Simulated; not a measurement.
Question: Calculated with a radial shooting solver on a logarithmic mesh with Libxc functionals: non-relativistic Kohn-Sham, LDA (Slater exchange, VWN5 correlation), spin-polarised, spherical densities, point nucleus; open shells are filled with parallel spins first (spin-orbit coupling, left out, can overturn this in heavy ions). Response by self-consistent Sternheimer equations with the Hartree and adiabatic LDA kernel. Estimate the static dipole polarisabilities of Br6+ ([Ar] 3d10 4s1) and Se5+ ([Ar] 3d10 4s1) and the C6 coefficients of the three pairs.

Answer: alpha = 2.291 and 3.025 bohr^3; C6 = 3.224 (Br6+-Br6+), 4.003 (Br6+-Se5+), 4.981 (Se5+-Se5+) hartree bohr^6.

Run times: two timed runs behind this took 1.3 s of wall time each, on one thread (processor not recorded).
